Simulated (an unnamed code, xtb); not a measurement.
One start, two levels: SiCl(OH)3, start shape: square planar, trans Cl/O, O/O.

```xyz
8

Si     0.2471     0.0333     0.0170
O      0.1553     1.3133    -1.1579
H      0.4053     2.1908    -0.8287
O     -1.4050     0.3331     0.4727
H     -2.0660    -0.1721    -0.0261
O      0.3390    -1.2467     1.1919
H      0.0889    -2.1242     0.8626
Cl     2.2354    -0.3274    -0.5314
```
Charge 0, spin multiplicity 1.

With GFN2-xTB as run in xtb the first stationary point (minimum) lies 277.0 kJ/mol below the start; the intended bonds are there, in a shape that is tetrahedral; point group C3.

Problem. What does PBE0-D3(BJ)/def2-TZVP, restricted in the unnamed code give from the same start?

Solution. The same connectivity: the first stationary point (minimum) lies 386.1 kJ/mol below the start; the intended bonds are there, in a shape that is tetrahedral; point group C3.
Distances (Å): Si1–O2 1.620, Si1–O4 1.620, Si1–O6 1.620, Si1–Cl8 2.059, O2–H3 0.958, O4–H5 0.958, O6–H7 0.958; angles (°): O2–Si1–O4 109.6, O2–Si1–O6 109.6, O2–Si1–Cl8 109.4, O4–Si1–O6 109.6, O4–Si1–Cl8 109.4, O6–Si1–Cl8 109.4, Si1–O2–H3 118.1, Si1–O4–H5 118.1, Si1–O6–H7 118.1.  Bonds are judged by distance (1.2 times the sum of covalent radii, 1.32 for bridging hydrogen, 1.5 where pieces are held stiffly; atoms across a flat four-ring of two O, N, S or halogen bridges, and doubly bridged s-block atoms, are not joined).
